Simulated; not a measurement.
Values are calculated unless marked as measured or tabulated.
Species: V2+. Configuration: [Ar] 3d3. Code: a radial shooting solver on a logarithmic mesh with Libxc functionals. Model: non-relativistic Kohn-Sham, PW91, spin-polarised, spherical densities, point nucleus; open shells are filled with parallel spins first.

Unscreened Slater integrals over Kohn-Sham orbitals (eV). They are taken over the spin-up orbitals. Empty in this configuration: 4s.

integral     value
F0(3d,3d)   19.409
F2(3d,3d)   8.9206
F4(3d,3d)   5.5380
F0(3d,3p)   21.469
F2(3d,3p)   10.078
G1(3d,3p)   12.563
G3(3d,3p)   7.5570
F0(3d,3s)   22.014
G2(3d,3s)   9.4798
F0(3d,2p)   27.354
F2(3d,2p)   4.6760
G1(3d,2p)   3.2637
G3(3d,2p)   1.8479
F0(3d,4s)   10.770
G2(3d,4s)   1.6049
F0(3p,3p)   24.190
F2(3p,3p)   12.124
F0(3p,3s)   24.882
G1(3p,3s)   16.522
F0(3p,2p)   32.930
F2(3p,2p)   6.3532
G0(3p,2p)   2.4795
G2(3p,2p)   2.5763
F0(3p,4s)   11.108
G1(3p,4s)  0.80629
F0(3s,3s)   25.643
F0(3s,2p)   34.149
G1(3s,2p)   2.7548
F0(3s,4s)   11.175
G0(3s,4s)  0.57224
F0(2p,2p)   90.372
F2(2p,2p)   42.461
F0(2p,4s)   12.056
G1(2p,4s)  0.29931
F0(4s,4s)   8.7217

Derived for the open shells (J is the average intra-shell exchange parameter used in DFT+U). 3d: Racah B = F2/49 - 5 F4/441 = 0.1193 eV, C = 35 F4/441 = 0.4395 eV, C/B = 3.69, F4/F2 = 0.621, J = (F2 + F4)/14 = 1.033 eV.

Run time: the run behind this took 0.2 s of wall time on one thread (processor not recorded).
